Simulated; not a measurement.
The iodine ion I4+, 49 electrons, occupied as [Kr] 4d10 5s2 5p1. Method: scalar-relativistic Kohn-Sham, SCAN, spin-unpolarised, spherical densities, finite nucleus; meta-GGA in the generalised Kohn-Sham scheme; Fermi nuclear charge, rms radius 4.75 fm; computed with a radial shooting solver on a logarithmic mesh with Libxc functionals.

Normalised radial functions P(r) = r R(r), r in bohr:

```
   r/bohr * 5p (the largest magnitude, 0.788, reaches the edge; | marks zero)
 0.002314                             *
 0.003112                             *
 0.004183                             *
 0.005624                             *
 0.007623                             |*
  0.01025                             |*
  0.01378                             |*
  0.01853                             | *
  0.02511                             |  *
  0.03376                             |    *
  0.04538                             |     *
  0.06102                             |     *
  0.08269                             |    *
   0.1112                             |*
   0.1495                         *   |
    0.201                    *        |
   0.2724                     *       |
   0.3662                             |*
   0.4923                             |          *
   0.6619                             |             *
   0.8899                             |   *
    1.206              *              |
    1.622  *                          |
     2.18   *                         |
    2.931              *              |
    3.972                        *    |
    5.341                            *|
    7.181                             *
    9.654                             *
```

5p: eigenvalue -44.653 eV, 3 radial nodes at r = 0.119, 0.361, 0.950 bohr, <r> = 2.03 bohr, 90 % of the charge inside 2.91 bohr.

The run behind this took 0.23 s on one thread (processor not recorded).
